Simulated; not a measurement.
The gradient vanishes at this geometry of CH5 (charge -1), reached from a start meant as [CH5]−, here a planar CH3 unit with two long axial C–H contacts of 1.62 Å (point group D3h).

```xyz
6

C      0.0000     0.0000     0.0000
H      0.0000     0.0000     1.0704
H      0.9271     0.0000    -0.5353
H      0.0000     1.6195     0.0000
H     -0.9271     0.0000    -0.5353
H      0.0000    -1.6195     0.0000
```
Charge -1, spin multiplicity 1.

Question: Minimum or saddle, according to frozen-core MP2/def2-TZVPD, restricted?

Answer: First-order saddle, 1519i cm⁻¹. Vibrational wavenumbers (cm⁻¹): 1519i, 856, 856, 1135, 1169, 1169 (the lowest ones). The lowest imaginary mode moves mainly H4, H6. Stepping along it and relaxing lowers the energy by 192.1 kJ/mol: it ends as a complex of CH4 + H (closest contact H2···H4 3.0 Å, total charge -1), and the point group is then C3v (saddle of order 2, 115i, 115i cm⁻¹). Further pushes lead 12.13 kJ/mol lower still, to a minimum (complex of CH4 + H (closest contact H···H 2.0 Å, total charge -1); C3v). Which piece holds the charge is not read from the run.
